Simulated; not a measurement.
Cl3+, configuration [Ne] 3s2 3p2 (the NIST ground configuration).

Calculated with a radial shooting solver on a logarithmic mesh with Libxc functionals: scalar-relativistic Kohn-Sham, RPBE, spin-polarised, spherical densities, finite nucleus; open shells are filled with parallel spins first; Fermi nuclear charge, rms radius 3.3654 fm.

Energy parts (eV):
| part | energy |
|---|---|
| total | -12484.205 |
| kinetic | 12543.247 |
| electron-nucleus | -29166.516 |
| Hartree | 4874.637 |
| exchange-correlation | -735.573 |

Orbitals (lengths in bohr, moments of r in powers of bohr):
orbital,occ.,eigenvalue (eV),<r^4>
1s up,1,-2798.470,0.0003198
1s down,1,-2798.039,0.0003197
2s up,1,-297.7759,0.09788
2s down,1,-297.4046,0.09724
2p up,3,-236.7598,0.08932
2p down,3,-236.1902,0.08855
3s up,1,-60.2069,7.620
3s down,1,-56.8269,7.999
3p up,2,-46.3520,11.30
3p down,0,-43.1224,12.35

The highest occupied level is 3p up at -46.352 eV. For comparison, the ionisation energy in NIST's Atomic Spectra Database is 53.2 eV (semi-empirical). In exact Kohn-Sham theory the highest level is minus the ionisation energy, but local and semilocal functionals leave it too shallow, through self-interaction and a potential that decays too fast; potentials with the right tail come closer. Spin moment in Bohr magnetons: 2. The spin density at the nucleus is -0.2497 e/bohr^3 (1s -0.3691, 2s 0.1715, 3s -0.0520). Summed over all electrons, <r^2> = 11.46 bohr^2, which gives a Langevin (diamagnetic) susceptibility term of -9.07 x 10^-6 cm^3/mol. The density falls to 0.001 e/bohr^3 at r = 3.05 bohr. The electron density at the nucleus is 3616 e/bohr^3 (large components only).

Run time: the run behind this took 0.12 s of wall time on one thread (processor not recorded).
